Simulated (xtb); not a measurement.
xtb was given this input:
```
$ xtb mol.xyz --gfn 2 --chrg 1 --gbsa methanol --json

# file mol.xyz
5

C     -1.78585187    -0.11350895     0.03121048
Te     0.32967253     0.01682145    -0.00433466
H     -2.16148071    -0.84754375    -0.69940252
H     -2.16932593    -0.24143550     1.05604311
H     -2.09705358     0.89531761    -0.31850103
```

What does this run give for the partial charges in atom order, HOMO-LUMO gap, total energy?


```yaml
partial_charges_in_atom_order: C1 -0.13, Te2 0.27, H3 0.29, H4 0.29, H5 0.28
HOMO-LUMO gap: 0.03 eV
total_energy: -6.292569 Ha
```

The input sets no unpaired electrons, so CH3Te+ was run as a singlet. Its two nearly degenerate frontier orbitals end up fractionally filled (1.26 and 0.74 electrons), so the tiny gap is a sign of an open-shell species, not an excitation energy. The triplet, which is the likely ground state, needs `--uhf 2`.
